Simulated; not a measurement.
`[SiH3]B[CH2][SnH3]` + `C[SiH](F)Cl` → `C[SiH](F)B[SiH3]` + `Cl[CH2][SnH3]` at 500 K and 1 bar (redistribution).

Gas-phase electronic energies from the program, PBE0-D4/def2-TZVP geometries. CCSD(T)/CBS is the MP2 limit (def2-TZVPP, def2-QZVPP) plus CCSD(T) − MP2 in def2-TZVPP, frozen cores. Elements past krypton have def2 core potentials. For Sn outer-core shells are correlated without core-valence functions, which leaves a few kJ/mol of doubt a bond. Each species was taken in one conformer, which may not be the lowest.

```tsv
species	CCSD(T)/CBS energy (Eh)	H − E (kJ/mol)	S (J/(mol·K))
`[SiH3]B[CH2][SnH3]`	-571.32551	278.3	471.3
`C[SiH](F)Cl`	-889.24457	169.5	369.4
`C[SiH](F)B[SiH3]`	-745.64129	282.1	481.4
`Cl[CH2][SnH3]`	-714.83276	163.5	378.8
```

H − E and S are ideal-gas, rigid-rotor, harmonic terms from PBE0-D4/def2-TZVP, for one conformer and one mirror image of each species. 1 Eh = 2625.50 kJ/mol, R = 8.31446 J/(mol·K).

Task: By hand: ΔE, ΔH, ΔS and ΔG.

Result: ΔE = (-745.64129) + (-714.83276) − (-571.32551) − (-889.24457) = 0.09603 Eh = 252.1 kJ/mol. Δ(H − E) = 282.1 + 163.5 − 278.3 − 169.5 = -2.2, so ΔH = 249.9 kJ/mol. ΔS = 481.4 + 378.8 − 471.3 − 369.4 = 19.5 J/(mol·K). ΔG = 249.9 − 500 × (19.5)/1000 = 240.2 kJ/mol.

Task: By hand: the equilibrium constant, and the temperature at which ΔG would vanish if ΔH and ΔS stayed fixed.

Result: log₁₀ K = −ΔG/(RT ln 10) = -25.1. ΔG = 0 at ΔH/ΔS = 12815 K, far beyond where these terms or the molecules hold.

ΔH outweighs TΔS. A doubt of 5 kJ/mol in ΔE shifts log₁₀ K by 0.5 here. Other conformers and mirror images would add mixing entropy, several J/(mol·K) or more a flexible species. Modes under 60 cm⁻¹, often nearly free rotors, make the harmonic entropy too high. These are equilibria of isolated gas molecules and say nothing of rates. Largest T1 diagnostic: 0.013 (customary marks: 0.02 for closed shells, 0.045 for open ones).

Wall times of runs on species here (8 to 13 atoms): PBE0-D4/def2-TZVPP single point (4 runs), 2.4 to 2.9 s each; MP2/def2-QZVPP single point (4 runs), 15 to 23 s each; PBE0-D4/def2-TZVP relaxation (4 runs), 16 to 94 s each; CCSD(T)/def2-TZVPP single point (4 runs), 38 s to 2.4 min each; PBE0-D4/def2-TZVP vibrational analysis (4 runs), 1.7 to 3.9 min each. They ran on 2 to 4 threads of Arm Neoverse V2 or Intel Xeon Platinum 8488C (where recorded). Some hosts were shared, and the program was a development build.
